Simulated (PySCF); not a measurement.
## Adding and removing an electron: KAt

RHF; K def2-SVP, At def2-SVP with ECP60; scalar-relativistic core potentials (PySCF 2.14). Neutral (RHF): singlet (closed shell), Re = 3.233 Å, ωe = 161 cm⁻¹, De = 2.39 eV, HOMO -7.17 eV, LUMO -0.37 eV.

KAt⁺ (UHF): doublet (π ↑), Re = 3.858 Å, ωe = 64.3 cm⁻¹. The energies at the minima are -860.51852 hartree for KAt and -860.29319 for KAt⁺.

Problem. Work out the adiabatic ionisation energy, without and with harmonic zero-point energies (1 hartree = 27.2114 eV, 1 eV = 8065.5 cm⁻¹), and the change of the bond length.

Solution. At HF: 0.22533 hartree = 6.132 eV between the minima; the zero-point term (64.3 − 161.0)/2 cm⁻¹ = -0.006 eV makes it 6.126 eV. Re changes by +62.5 pm against the neutral. Minus the HOMO energy is 7.17 eV, +1.04 eV from the value between the minima; Hartree–Fock orbital energies leave out relaxation and correlation. The electron leaves a π orbital, and the ion is left as a loose complex of an ion and an atom.

These are scalar-relativistic numbers at best; spin–orbit coupling would shift them, the dissociation energy most. Where the molecule has an RHF reference, its open-shell atoms are computed with UHF. Hartree–Fock leaves out correlation, which carries a large part of most bond energies and some tenths to 1 eV of ionisation energies. States were picked by a PBE0 search and need not be the measured ground states.

Neutral and ion stand on different kinds of reference determinant, which adds to the error of the difference.
